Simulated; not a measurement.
Relaxation of C₁₇H₂₆N, a doped nanocrystal cut from the lattice of diamond (N on an inner site) with UKS r2SCAN-D4/def2-SVP.

```sh
$ dft run in.yaml --threads 2 --pin off --events-out ev --progress --plain --max-ram 31744MiB --backend cuda --devices 0, --max-vram 18GiB
```

```yaml
crystal:
  periodic: [false, false, false]
  atoms:
    - {symbol: C, position_ang: [-1.332400, -1.325300, -0.440900]}
    - {symbol: C, position_ang: [-1.357200, 0.459500, -2.222700]}
    - {symbol: C, position_ang: [-1.345700, 0.454600, 1.343100]}
    - {symbol: C, position_ang: [0.450300, -1.337200, -2.221200]}
    - {symbol: C, position_ang: [0.434800, -1.340100, 1.330400]}
    - {symbol: N, position_ang: [0.454900, 0.446500, -0.450300]}
    - {symbol: C, position_ang: [0.434100, 2.225500, 1.337700]}
    - {symbol: C, position_ang: [2.225200, 0.465300, 1.352700]}
    - {symbol: C, position_ang: [0.405200, 0.417500, 3.118500]}
    - {symbol: C, position_ang: [-2.235700, -0.442700, -1.334400]}
    - {symbol: C, position_ang: [-0.414100, -2.246100, -1.343300]}
    - {symbol: C, position_ang: [-0.415200, -0.436200, -3.111200]}
    - {symbol: C, position_ang: [-0.453600, -0.470600, 0.448400]}
    - {symbol: C, position_ang: [-0.444200, 1.319200, -1.347900]}
    - {symbol: C, position_ang: [-0.447000, 1.323500, 2.227900]}
    - {symbol: C, position_ang: [1.339100, -0.445300, -1.345200]}
    - {symbol: C, position_ang: [1.346500, -0.432500, 2.234200]}
    - {symbol: C, position_ang: [1.325400, 1.348600, 0.438400]}
    - {symbol: H, position_ang: [-1.948000, -1.977200, 0.191400]}
    - {symbol: H, position_ang: [-1.961500, 1.050700, -2.857600]}
    - {symbol: H, position_ang: [-1.960400, -0.173600, 1.946400]}
    - {symbol: H, position_ang: [-1.977800, 1.072400, 0.707100]}
    - {symbol: H, position_ang: [1.072900, -1.949800, -2.877600]}
    - {symbol: H, position_ang: [-0.173800, -1.942800, 1.956700]}
    - {symbol: H, position_ang: [1.057300, -1.949900, 0.717900]}
    - {symbol: H, position_ang: [-0.164200, 2.847700, 0.691900]}
    - {symbol: H, position_ang: [1.067800, 2.846200, 1.972800]}
    - {symbol: H, position_ang: [2.855800, -0.202100, 0.696200]}
    - {symbol: H, position_ang: [2.866200, 1.079600, 1.951600]}
    - {symbol: H, position_ang: [-0.177700, -0.171000, 3.751700]}
    - {symbol: H, position_ang: [1.082600, 1.073300, 3.743200]}
    - {symbol: H, position_ang: [-2.856800, -1.053600, -1.994900]}
    - {symbol: H, position_ang: [-2.855000, 0.178200, -0.735500]}
    - {symbol: H, position_ang: [-1.064400, -2.862700, -1.948200]}
    - {symbol: H, position_ang: [0.175800, -2.842900, -0.695800]}
    - {symbol: H, position_ang: [-1.063700, -1.082500, -3.767400]}
    - {symbol: H, position_ang: [0.204000, 0.176000, -3.755000]}
    - {symbol: H, position_ang: [-1.067200, 1.958300, -0.701300]}
    - {symbol: H, position_ang: [0.178200, 1.961400, -1.971900]}
    - {symbol: H, position_ang: [-1.062400, 1.945700, 2.862900]}
    - {symbol: H, position_ang: [1.984000, -1.092300, -0.751100]}
    - {symbol: H, position_ang: [1.970400, 0.215900, -1.976200]}
    - {symbol: H, position_ang: [1.942400, -1.060600, 2.840300]}
    - {symbol: H, position_ang: [1.953600, 1.955900, -0.169700]}
basis:
  gaussian: {orbitals: def2-SVP}
magnetization: {spin_polarized: true, initial_magnetization: 1}
hamiltonian: {xc: r2scan, dispersion: d4}
scf: {lower_state_search: "off"}
output: {orbitals: {seedname: orbitals}}
relax: {f_tol: 0.03, max_steps: 70}
```

It took 59 s on 2 threads of AMD EPYC 7R13 on a shared host and a share (18 GiB) of an NVIDIA H100 80GB HBM3, peak host memory 1.1 GiB.

Positions (Å) and forces (eV/Å) at steps 1, 2, 3, 4, 5, 7 of 8:

```xyz
44
step=1 energy=-19514.5993 eV
C    -1.332   -1.325   -0.441    0.471   -0.353   -1.917
C    -1.357    0.460   -2.223    2.340   -2.244    0.856
C    -1.346    0.455    1.343    2.170    0.196   -0.629
C     0.450   -1.337   -2.221   -0.584    0.835    0.171
C     0.435   -1.340    1.330    1.031    2.775    0.428
N     0.455    0.447   -0.450   -0.028   -0.125   -0.815
C     0.434    2.225    1.338    0.246   -1.529   -0.012
C     2.225    0.465    1.353   -1.178   -1.299   -1.570
C     0.405    0.417    3.119    2.717    2.053   -1.427
C    -2.236   -0.443   -1.334    1.517   -0.651   -0.788
C    -0.414   -2.246   -1.343   -1.371    2.235    0.045
C    -0.415   -0.436   -3.111   -1.691   -0.679    0.574
C    -0.454   -0.471    0.448   -0.679    0.573    0.992
C    -0.444    1.319   -1.348   -0.302   -0.783   -0.014
C    -0.447    1.323    2.228    0.216   -0.419   -0.472
C     1.339   -0.445   -1.345   -1.044    0.411   -0.817
C     1.347   -0.432    2.234   -2.101    0.624   -1.161
C     1.325    1.349    0.438   -0.386   -1.088    2.523
H    -1.948   -1.977    0.191   -0.141   -0.040    0.368
H    -1.962    1.051   -2.858   -0.989    1.354   -0.880
H    -1.960   -0.174    1.946   -0.808   -0.861    0.651
H    -1.978    1.072    0.707   -0.557    0.564   -0.130
H     1.073   -1.950   -2.878    0.666   -0.309   -0.135
H    -0.174   -1.943    1.957   -0.962   -0.916    0.721
H     1.057   -1.950    0.718    1.005   -1.144   -0.607
H    -0.164    2.848    0.692   -0.717    0.872   -0.175
H     1.068    2.846    1.973    0.381    0.326    0.144
H     2.856   -0.202    0.696    0.025    0.363    0.530
H     2.866    1.080    1.952    0.670    0.825    0.582
H    -0.178   -0.171    3.752   -1.341   -1.361    1.379
H     1.083    1.073    3.743   -0.507   -0.301   -0.062
H    -2.857   -1.054   -1.995   -0.299   -0.333   -0.081
H    -2.855    0.178   -0.736   -1.145    0.806    0.750
H    -1.064   -2.863   -1.948   -0.324   -0.560   -0.509
H     0.176   -2.843   -0.696    0.972   -1.145    0.616
H    -1.064   -1.083   -3.767    0.273    0.253    0.192
H     0.204    0.176   -3.755    0.458    0.498   -0.414
H    -1.067    1.958   -0.701   -0.261    0.358    0.234
H     0.178    1.961   -1.972    0.653    0.161   -0.066
H    -1.062    1.946    2.863   -0.608    0.631    0.440
H     1.984   -1.092   -0.751    0.597   -0.388    0.679
H     1.970    0.216   -1.976   -0.163    0.164    0.238
H     1.942   -1.061    2.840    1.149   -1.060    0.999
H     1.954    1.956   -0.170    0.627    0.712   -1.431
44
step=2 energy=-19515.5047 eV
C    -1.330   -1.329   -0.486   -0.200   -0.603   -0.581
C    -1.320    0.422   -2.262    0.443   -0.698   -0.082
C    -1.315    0.453    1.403    0.378   -0.128   -0.403
C     0.431   -1.322   -2.267   -0.053    0.130   -0.053
C     0.443   -1.306    1.377    0.241    0.676    0.381
N     0.413    0.419   -0.438   -0.057   -0.036   -0.258
C     0.443    2.210    1.360    0.013   -0.547   -0.165
C     2.208    0.442    1.354   -0.353   -0.263   -0.502
C     0.472    0.486    3.174    0.593    0.329   -0.476
C    -2.226   -0.474   -1.402    0.599    0.160    0.074
C    -0.456   -2.233   -1.417   -0.114    0.824    0.611
C    -0.444   -0.465   -3.181   -0.307    0.175    0.482
C    -0.484   -0.481    0.476    0.281    0.682    0.070
C    -0.438    1.285   -1.364   -0.091   -0.328    0.010
C    -0.430    1.342    2.281    0.417   -0.189   -0.224
C     1.284   -0.437   -1.357   -0.335    0.091   -0.182
C     1.340   -0.417    2.278   -0.701    0.352   -0.492
C     1.295    1.305    0.457    0.163   -0.131    0.905
H    -1.958   -1.976    0.152   -0.103   -0.082    0.116
H    -1.932    1.088   -2.880   -0.324    0.461   -0.197
H    -1.925   -0.207    2.025   -0.288   -0.239    0.202
H    -2.001    1.102    0.824   -0.155    0.042   -0.086
H     1.127   -1.930   -2.880    0.170   -0.113    0.016
H    -0.197   -1.921    2.011   -0.309   -0.375    0.167
H     1.099   -1.967    0.795    0.177   -0.371   -0.177
H    -0.194    2.894    0.775   -0.040    0.193   -0.066
H     1.136    2.816    1.968    0.108    0.140    0.042
H     2.891   -0.217    0.761   -0.148    0.275    0.159
H     2.834    1.122    1.944    0.214    0.267    0.165
H    -0.130   -0.120    3.846   -0.356   -0.371    0.424
H     1.126    1.147    3.794   -0.147   -0.177   -0.125
H    -2.822   -1.127   -2.062   -0.087   -0.098   -0.007
H    -2.915    0.148   -0.822   -0.306    0.187    0.170
H    -1.113   -2.826   -2.067   -0.150   -0.163   -0.090
H     0.159   -2.914   -0.820    0.197   -0.311    0.103
H    -1.085   -1.106   -3.832    0.129    0.134    0.161
H     0.183    0.169   -3.826    0.126    0.134   -0.165
H    -1.071    1.972   -0.756    0.029   -0.064    0.039
H     0.283    1.886   -1.952    0.098    0.023    0.015
H    -1.061    1.995    2.904   -0.241    0.160    0.095
H     1.965   -1.068   -0.747    0.001   -0.018    0.070
H     1.890    0.291   -1.939   -0.030   -0.009    0.055
H     1.974   -1.060    2.892    0.333   -0.356    0.269
H     1.897    1.897   -0.249    0.185    0.236   -0.470
44
step=3 energy=-19515.5919 eV
C    -1.341   -1.342   -0.486    0.177    0.019   -0.230
C    -1.322    0.418   -2.269    0.282   -0.233    0.177
C    -1.312    0.439    1.385    0.192    0.149   -0.212
C     0.425   -1.323   -2.266   -0.023    0.165    0.126
C     0.437   -1.308    1.381    0.251    0.270   -0.009
N     0.423    0.424   -0.462   -0.457   -0.482    0.302
C     0.459    2.211    1.346   -0.110   -0.300   -0.167
C     2.212    0.461    1.350   -0.241   -0.196   -0.333
C     0.471    0.475    3.150    0.180    0.143   -0.138
C    -2.225   -0.470   -1.397    0.155    0.048   -0.016
C    -0.459   -2.227   -1.396   -0.067    0.243    0.108
C    -0.441   -0.450   -3.173   -0.188   -0.054    0.045
C    -0.474   -0.474    0.462   -0.009    0.114    0.059
C    -0.430    1.259   -1.366   -0.267    0.179    0.125
C    -0.422    1.338    2.253    0.072   -0.043    0.002
C     1.264   -0.427   -1.363    0.140   -0.214    0.050
C     1.339   -0.418    2.255   -0.214    0.058   -0.056
C     1.317    1.316    0.451    0.127    0.149    0.515
H    -1.970   -1.981    0.164   -0.037   -0.005    0.048
H    -1.940    1.113   -2.874   -0.089    0.115   -0.050
H    -1.917   -0.226    2.022   -0.058   -0.084    0.029
H    -2.022    1.076    0.818   -0.008   -0.052   -0.030
H     1.131   -1.942   -2.865    0.023   -0.024   -0.003
H    -0.221   -1.919    2.022   -0.092   -0.052   -0.001
H     1.076   -2.009    0.811    0.007   -0.097   -0.063
H    -0.157    2.924    0.767    0.021    0.013   -0.002
H     1.153    2.811    1.969    0.066    0.075    0.056
H     2.928   -0.158    0.769   -0.070    0.074    0.057
H     2.816    1.155    1.965    0.075    0.105    0.105
H    -0.143   -0.140    3.826   -0.093   -0.097    0.087
H     1.119    1.125    3.776   -0.028   -0.028   -0.018
H    -2.831   -1.126   -2.048   -0.072   -0.061   -0.042
H    -2.927    0.156   -0.819   -0.023    0.004    0.032
H    -1.116   -2.831   -2.045   -0.067   -0.116   -0.076
H     0.164   -2.925   -0.812    0.015   -0.041    0.020
H    -1.071   -1.082   -3.832    0.021    0.008   -0.005
H     0.195    0.189   -3.812    0.042    0.031   -0.047
H    -1.040    1.900   -0.710   -0.200    0.265   -0.079
H     0.286    1.884   -1.931    0.066    0.120   -0.129
H    -1.072    1.990    2.871   -0.037    0.057    0.057
H     1.904   -1.033   -0.706    0.294   -0.217   -0.068
H     1.886    0.292   -1.931    0.086    0.019   -0.085
H     1.984   -1.070    2.874    0.112   -0.081    0.094
H     1.912    1.910   -0.280    0.045    0.053   -0.234
44
step=4 energy=-19515.6363 eV
C    -1.338   -1.343   -0.487   -0.001   -0.008    0.049
C    -1.315    0.421   -2.255   -0.045    0.020   -0.035
C    -1.310    0.443    1.376    0.001   -0.057    0.028
C     0.428   -1.319   -2.254    0.012   -0.044   -0.024
C     0.445   -1.308    1.377   -0.054   -0.010    0.031
N     0.413    0.412   -0.450   -0.094   -0.048    0.149
C     0.455    2.207    1.339    0.035    0.005   -0.016
C     2.205    0.459    1.340    0.016    0.047    0.000
C     0.471    0.474    3.142   -0.001    0.000    0.010
C    -2.220   -0.469   -1.393   -0.008    0.005   -0.001
C    -0.461   -2.224   -1.391   -0.003   -0.001   -0.001
C    -0.439   -0.445   -3.160    0.012    0.006    0.002
C    -0.473   -0.474    0.463    0.037    0.026   -0.004
C    -0.439    1.272   -1.352    0.041   -0.032    0.006
C    -0.423    1.338    2.249   -0.009   -0.009   -0.017
C     1.275   -0.440   -1.351   -0.015    0.042    0.010
C     1.337   -0.419    2.251   -0.007   -0.008   -0.016
C     1.317    1.319    0.454    0.024    0.000    0.079
H    -1.971   -1.977    0.169    0.013    0.016   -0.020
H    -1.939    1.121   -2.858   -0.015    0.001   -0.013
H    -1.920   -0.229    2.010    0.003    0.031   -0.019
H    -2.022    1.074    0.805    0.026   -0.026   -0.010
H     1.130   -1.941   -2.854   -0.004   -0.015   -0.013
H    -0.224   -1.922    2.011    0.027    0.011   -0.026
H     1.079   -2.018    0.805   -0.026    0.024   -0.005
H    -0.159    2.921    0.759    0.014   -0.013    0.005
H     1.148    2.814    1.961   -0.005    0.021    0.017
H     2.921   -0.155    0.761   -0.014    0.014   -0.001
H     2.812    1.154    1.961    0.017   -0.008    0.019
H    -0.149   -0.146    3.816    0.001    0.000    0.016
H     1.116    1.121    3.771    0.003    0.005    0.013
H    -2.829   -1.123   -2.047   -0.011   -0.007   -0.008
H    -2.924    0.153   -0.811    0.000   -0.003    0.006
H    -1.115   -2.833   -2.045   -0.002   -0.014   -0.009
H     0.160   -2.927   -0.807   -0.001    0.000    0.003
H    -1.068   -1.076   -3.819    0.000   -0.001    0.000
H     0.198    0.193   -3.801    0.006    0.005   -0.007
H    -1.064    1.936   -0.721    0.023   -0.002   -0.059
H     0.291    1.885   -1.921   -0.022    0.047   -0.043
H    -1.072    1.992    2.871   -0.001    0.008   -0.001
H     1.941   -1.061   -0.717   -0.002    0.016   -0.066
H     1.888    0.292   -1.920    0.043   -0.025   -0.042
H     1.992   -1.066    2.873    0.009   -0.004    0.002
H     1.899    1.900   -0.309   -0.023   -0.013    0.011
44
step=5 energy=-19515.6396 eV
C    -1.337   -1.341   -0.485    0.004    0.004   -0.003
C    -1.317    0.420   -2.258    0.009    0.001    0.005
C    -1.308    0.442    1.376   -0.003    0.010    0.003
C     0.426   -1.320   -2.256   -0.002    0.012    0.006
C     0.445   -1.307    1.377    0.010   -0.003    0.001
N     0.414    0.413   -0.447   -0.053   -0.059    0.016
C     0.456    2.207    1.344    0.003   -0.001   -0.007
C     2.206    0.460    1.346   -0.003    0.003   -0.008
C     0.470    0.473    3.145    0.000    0.001    0.002
C    -2.220   -0.469   -1.391   -0.003    0.000   -0.002
C    -0.461   -2.224   -1.389    0.000   -0.004   -0.003
C    -0.442   -0.448   -3.162   -0.002   -0.003   -0.001
C    -0.471   -0.473    0.464    0.007    0.008   -0.022
C    -0.436    1.271   -1.357   -0.025    0.014    0.005
C    -0.424    1.337    2.252   -0.001    0.001    0.005
C     1.274   -0.436   -1.355    0.014   -0.026    0.000
C     1.337   -0.420    2.253    0.003   -0.003    0.006
C     1.318    1.320    0.461    0.028    0.032    0.040
H    -1.970   -1.975    0.170   -0.006   -0.005   -0.001
H    -1.942    1.119   -2.860   -0.003    0.001   -0.008
H    -1.923   -0.226    2.006   -0.004   -0.001    0.002
H    -2.017    1.073    0.800    0.018   -0.010   -0.003
H     1.128   -1.945   -2.856    0.002   -0.004   -0.009
H    -0.222   -1.924    2.007   -0.001   -0.002    0.001
H     1.078   -2.014    0.802   -0.008    0.016    0.001
H    -0.158    2.920    0.762    0.006   -0.010    0.001
H     1.145    2.817    1.968    0.005    0.009    0.015
H     2.921   -0.153    0.764   -0.010    0.004    0.001
H     2.815    1.151    1.969    0.009    0.005    0.016
H    -0.149   -0.147    3.821   -0.002   -0.003    0.001
H     1.114    1.119    3.776    0.002    0.002   -0.002
H    -2.831   -1.124   -2.043   -0.002   -0.001    0.000
H    -2.923    0.154   -0.809    0.002   -0.002    0.001
H    -1.115   -2.836   -2.042   -0.001   -0.002    0.000
H     0.161   -2.926   -0.805   -0.002    0.002    0.001
H    -1.071   -1.080   -3.820    0.001    0.002    0.003
H     0.195    0.190   -3.806   -0.001   -0.001    0.003
H    -1.060    1.944   -0.734    0.019   -0.018   -0.017
H     0.293    1.882   -1.931   -0.003    0.010   -0.018
H    -1.074    1.991    2.872    0.001   -0.001    0.001
H     1.949   -1.057   -0.731   -0.019    0.021   -0.016
H     1.885    0.294   -1.929    0.010   -0.003   -0.018
H     1.991   -1.069    2.875   -0.002    0.002    0.000
H     1.898    1.900   -0.304    0.003    0.003    0.002
44
step=7 energy=-19515.6288 eV rejected
C    -1.341   -1.345   -0.482    0.158    0.146   -0.148
C    -1.325    0.417   -2.261    0.114   -0.078    0.109
C    -1.303    0.443    1.370   -0.052    0.052    0.004
C     0.423   -1.327   -2.258   -0.078    0.105    0.104
C     0.447   -1.303    1.373    0.064   -0.037   -0.027
N     0.425    0.426   -0.445   -0.403   -0.480   -0.320
C     0.461    2.210    1.352   -0.013    0.103    0.147
C     2.211    0.465    1.356    0.082   -0.029    0.109
C     0.468    0.470    3.148    0.003    0.003   -0.023
C    -2.225   -0.471   -1.390   -0.015   -0.047   -0.045
C    -0.463   -2.228   -1.388   -0.052   -0.021   -0.054
C    -0.448   -0.453   -3.164   -0.027   -0.030    0.000
C    -0.465   -0.468    0.454   -0.029    0.022    0.297
C    -0.437    1.268   -1.364    0.112    0.193    0.015
C    -0.424    1.337    2.253    0.027   -0.039   -0.028
C     1.271   -0.436   -1.361    0.196    0.113   -0.006
C     1.338   -0.421    2.256   -0.043    0.032   -0.024
C     1.335    1.335    0.479   -0.106   -0.046   -0.139
H    -1.975   -1.980    0.172    0.048    0.052    0.018
H    -1.949    1.114   -2.868    0.000    0.002    0.019
H    -1.923   -0.222    1.999    0.004   -0.020   -0.019
H    -2.005    1.073    0.789   -0.004    0.004    0.018
H     1.122   -1.950   -2.864    0.004    0.002    0.016
H    -0.218   -1.925    2.001   -0.021    0.006   -0.019
H     1.079   -2.002    0.792    0.008   -0.013    0.023
H    -0.150    2.925    0.770    0.026   -0.020   -0.014
H     1.138    2.819    1.993    0.015    0.023   -0.004
H     2.926   -0.145    0.773   -0.010    0.017   -0.003
H     2.819    1.144    1.995    0.021    0.016   -0.002
H    -0.153   -0.150    3.821   -0.002   -0.005    0.000
H     1.111    1.117    3.781   -0.003   -0.003   -0.004
H    -2.835   -1.128   -2.042   -0.004   -0.003    0.006
H    -2.934    0.148   -0.810    0.031   -0.006    0.010
H    -1.118   -2.839   -2.040   -0.003   -0.007    0.005
H     0.157   -2.935   -0.807   -0.007    0.030    0.013
H    -1.079   -1.087   -3.817   -0.005   -0.004   -0.003
H     0.186    0.180   -3.814   -0.002    0.001    0.026
H    -1.047    1.954   -0.745   -0.004   -0.036   -0.013
H     0.292    1.872   -1.950   -0.015    0.004    0.009
H    -1.074    1.988    2.876   -0.007   -0.003   -0.012
H     1.957   -1.044   -0.741   -0.038    0.001   -0.009
H     1.874    0.293   -1.948    0.006   -0.013    0.009
H     1.989   -1.069    2.881   -0.003   -0.007   -0.012
H     1.912    1.914   -0.287    0.027    0.019   -0.028
```

The relaxation made no stability test and no search for a lower SCF solution.
